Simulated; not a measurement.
# Ligand exchange: C3H7NO + C3H9AlO → C3H6O2 + C3H10AlN

Species: C3H7NO (propionamide) `CCC(N)=O`, singlet; C3H9AlO `C[CH](C)[AlH][OH]`, singlet; C3H6O2 (propionic acid) `CCC(=O)O`, singlet; C3H10AlN `C[CH](C)[AlH][NH2]`, singlet. The partners trade NH2 for OH: C–NH2 and Al–OH bonds give way to C–OH and Al–NH2.

Shapes, held fixed at every level: PBE0-D4/def2-TZVP. Flexible molecules stand in one conformer, not always the lowest. Programs: an electronic-structure code. The zero-point and thermal change to 298 K, harmonic and unscaled (PBE0-D4/def2-TZVP), is +0.3 kJ/mol.

| level | kind | ΔH(298 K) (kJ/mol) | less CCSD(T)/CBS estimate |
| --- | --- | --- | --- |
| HF/def2-SVP | Hartree–Fock | +37.9 | -3.8 |
| PBE-D4/def2-TZVPP | GGA | +40.5 | -1.2 |
| PBE0-D4/def2-TZVPP | global hybrid | +41.5 | -0.2 |
| wB97M-V/def2-TZVPP | range-separated hybrid | +40.2 | -1.5 |
| B2PLYP/def2-TZVPP | double hybrid | +43.7 | +2.0 |
| CCSD(T)/def2-TZVPP | coupled cluster or CI | +39.2 | -2.5 |
| CCSD/def2-TZVPP | coupled cluster or CI | +40.0 | -1.7 |
| CCSD(T)/CBS estimate | coupled cluster or CI | +41.7 | 0.0 |

The highest level, CCSD(T)/CBS estimate, gives ΔH(298 K) = +41.7 kJ/mol; the levels span +37.9 to +43.7. The column of differences is taken from that level and isn't an error. No measured value is set beside it here. The CBS estimate extrapolates MP2 from def2-TZVPP and def2-QZVPP and adds CCSD(T) − MP2 in the triple-zeta set, cores frozen.

Timing: 28 of the runs behind this (inputs of 11 to 15 atoms) took 2 s to 3.3 min of wall time each (median 7.8 s), on 2 to 4 threads of various AMD EPYC and Arm Neoverse processors, plus one NVIDIA H100 GPU for 6 of the runs. The hosts and some GPUs were shared, so the times are rough. The program was a development build.
